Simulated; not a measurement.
The gradient vanishes at this geometry of [MoH5]+.

```xyz
6

Mo     0.0000     0.0000     0.3458
H      0.0000     0.0000     1.9949
H      1.3631     0.0000    -0.5851
H      0.0000     1.3631    -0.5851
H     -1.3631     0.0000    -0.5851
H      0.0000    -1.3631    -0.5851
```
Charge +1, spin multiplicity 1.

### Question
A frequency calculation with MP2/def2-TZVP with def2 ECPs, restricted, no frozen orbitals follows. What does it show?

### Answer
Saddle of order 3, 502i, 302i, 302i cm⁻¹. Vibrational wavenumbers (cm⁻¹): 502i, 302i, 302i, 798, 1025, 1081 (the lowest ones). The lowest imaginary mode moves mainly H4, H3, H6, H5. Stepping along it and relaxing lowers the energy by 1.86 kcal/mol: the bonds are kept, in a shape that is five-coordinate with largest angles of 124° and 124° (that point against this one: sorted bond angles differing by up to 20°), and that point is a first-order saddle (667i cm⁻¹). Further pushes lead 7.05 kcal/mol lower still, to a minimum (same bonds, five-coordinate with largest angles of 120° and 120°; Cs). Another start of this set ends 20.0 kcal/mol lower than the final point (five-coordinate with largest angles of 109° and 109°; that end against this one: sorted bond angles differing by up to 57°; Cs).
